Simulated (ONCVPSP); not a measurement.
## Transferability test, ONCV potential for Ra (Z = 88)

```json
{
  "Element": "Ra",
  "Generator": "ONCVPSP 4.0.1",
  "Type": "optimised norm-conserving Vanderbilt (ONCV)",
  "Functional": "PBE",
  "Relativity": "scalar-relativistic",
  "Frozen core": "[Xe] 4f14 5d10",
  "Valence charge": "10",
  "Reference configuration": "6s2 6p6 7s2",
  "Partial waves": "6s+7s: rc 2.60 bohr, ncon 4, nbas 8, qcut 5.4 1/bohr, 2 projectors; 6p: rc 2.95 bohr, ncon 3, nbas 6, qcut 5.9 1/bohr, 2 projectors, debl 3.4 Ha; d scattering state at 0.1 Ha: rc 3.15 bohr, ncon 3, nbas 7, qcut 2.8 1/bohr, 2 projectors, debl 3.7 Ha",
  "Local potential": "polynomial inside 2.55 bohr (lpopt 4, dvloc0 1 Ha)",
  "Core correction": "Teter function, fcfact 5.5, rcfact 1.75"
}
```

In the d channel the program set the typed energies aside and used 0.050, 3.750 Ha.

Energies are relative to the spin-unpolarised reference configuration 6s2 6p6 7s2; without spin polarisation the order of configurations can differ from experiment.

```csv
valence configuration,charge,ΔE all-electron (eV),error AE − PS (meV)
6s2 6p6 7s0,+2,15.593,-112
6s2 6p6 7s1.5,+0.5,2.169,-2.4
```

(1) What are ΔE and the potential's error for 6s2 6p6 7s1?

(2) What are ΔE and the potential's error for 6s2 6p6 6d0.5 7s1.5?

Levels in the configuration 6s2 6p6 7s1:

```
level  all-electron (eV)  pseudo (eV)
   6s            -40.646      -40.653
   6p            -22.196      -22.200
   7s             -7.707       -7.745
```

Results:

(1) ΔE = 5.446 eV all-electron; the error (AE − PS) is -14 meV.

(2) ΔE = 0.987 eV all-electron; the error (AE − PS) is -3.5 meV.

Time and hardware: the ONCVPSP run behind this needed 6.2 s of wall time on one thread (processor not recorded).
